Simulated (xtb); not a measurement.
Someone meant to run xtb with GFN2-xTB on C₂H₉AlOSi (SMILES [CH3][Al]([CH3])[O][SiH3]), singlet, at a GFN2-xTB geometry (such geometries of metal compounds can be far from the true shape).

xtb was given this input:
```
$ xtb mol.xyz --gfn 2 --chrg 0 --uhf 0 --alpb ethr --json

# file mol.xyz
14

Al     0.16418219     0.80306897     0.52935491
C      1.71992852     1.91197601    -0.04275149
H      2.65378921     1.34370309     0.00714559
H      1.85268461     2.80857798     0.56567260
H      1.61632416     2.23576822    -1.08292934
C     -1.10034460     1.11363958     2.03992938
H     -1.09292977     0.27495355     2.74276804
H     -2.13109745     1.20242795     1.68352884
H     -0.87444355     2.01710462     2.60931924
O     -0.12203492    -0.58596264    -0.38609585
Si    -0.39320375    -1.92451346    -1.27014763
H     -1.59910444    -2.56410911    -0.74057254
H      0.78190080    -2.78542267    -1.12070468
H     -0.57786386    -1.49570395    -2.65807554
```

Output, abridged:

```
   ID    Z sym.   atoms
    1   13 Al     1
    2    6 C      2, 6
    3    1 H      3-5, 7-9, 12-14
    4    8 O      10
    5   14 Si     11

           -------------------------------------------------
          |                Calculation Setup                |
           -------------------------------------------------

########################################################################
[ERROR] Program stopped due to fatal error
-2- Could not setup defaults
-1- solv_model_loadInternalParam: solvent: 'ethr' is not parametrized
########################################################################
```

Task: Why isn't this the intended calculation, and what should change?

Result: The solvent name is misspelt. The program stops before any SCF cycle: `-1- solv_model_loadInternalParam: solvent: 'ethr' is not parametrized`. Mend: a solvent from the ALPB list, or none as in the mended run.
```diff
-$ xtb mol.xyz --gfn 2 --chrg 0 --uhf 0 --alpb ethr --json
+$ xtb mol.xyz --gfn 2 --chrg 0 --uhf 0 --json
```
The mended run converges to -15.83216 Eh.
